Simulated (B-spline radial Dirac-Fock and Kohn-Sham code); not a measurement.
## X-ray form factors of bohrium in several charge states

The computed values come from an atomic code on a B-spline grid: Dirac-Fock densities.

Configurations: Bh⁶³⁺ [Kr] 4d8; Bh⁶⁴⁺ [Kr] 4d7; Bh⁶⁵⁺ [Kr] 4d6. The first column is f₀ of Bh⁶³⁺, the others are differences from it.

```
s (Å⁻¹)   Bh⁶³⁺  Δ Bh⁶⁴⁺  Δ Bh⁶⁵⁺
      0  44.000   -1.000   -2.000
    0.1  43.894   -0.994   -1.988
    0.2  43.577   -0.976   -1.952
    0.3  43.058   -0.946   -1.894
    0.4  42.347   -0.906   -1.814
    0.5  41.461   -0.857   -1.717
    0.7  39.243   -0.737   -1.477
    0.9  36.584   -0.598   -1.202
    1.1  33.682   -0.456   -0.919
    1.4  29.279   -0.262   -0.530
```
